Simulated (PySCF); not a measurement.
## Bond energies at CCSD(T)/def2-SVP beside a composite method

PySCF, lowest determinants of a PBE0 search. The composite is CCSD(T) extrapolated to the basis-set limit from two correlation-consistent sets, with core-valence (CV) and scalar-relativistic (SR) terms as its label shows; it has no spin–orbit coupling and nothing beyond (T).

```csv
species,state (unpaired electrons),De CCSD(T) (eV),De composite (eV),composite,dissociates to
PbI,doublet (π ↑),2.52,2.88,CCSD(T)/CBS(DT),Pb + I
KSr,doublet (σ ↑),0.13,0.15,CCSD(T)/CBS(DT),K + Sr
BiF,triplet (π ↑↑),3.03,3.88,CCSD(T)/CBS(DT),Bi + F
SbF,triplet (π ↑↑),3.29,4.12,CCSD(T)/CBS(DT),Sb + F
TlH,singlet (closed shell),2.37,2.61,CCSD(T)/CBS(DT),Tl + H
GaI,singlet (closed shell),3.50,3.71,CCSD(T)/CBS(DT),Ga + I
AsF,triplet (π ↑↑),3.46,4.12,CCSD(T)/CBS(DT),As + F
AtN,triplet (π ↑↑),0.94,1.65,CCSD(T)/CBS(TQ)+CV,At + N
```

Question: Does CCSD(T) bind more or less than the composite, by how much on average, and where is the difference largest?

Answer: CCSD(T)/def2-SVP binds less on average, method and basis taken together: the mean signed difference is -0.48 eV and the mean absolute one 0.48 eV; it is largest for BiF (-0.85 eV).

The molecules are drawn from runs that passed checks on state, spin purity and fit, so the hardest cases are missing and the errors look smaller than over all diatomics.

Correlated steps freeze the inner cores (4 to 19 orbitals); shallow outer-core shells are correlated. UHF and ROHF references stand side by side, which adds small steps between rows. Weak bonds: KSr. Basis-set superposition, not corrected here, can be much of De in a small basis, most of all at correlated wavefunction levels. These are scalar-relativistic numbers at best; spin–orbit coupling would shift them, the dissociation energy most. Where the molecule has an RHF reference, its open-shell atoms are computed with UHF. The CCSD T1 diagnostic is raised in AtN, a sign that a single reference may not be enough there. States were picked by a PBE0 search and need not be the measured ground states.
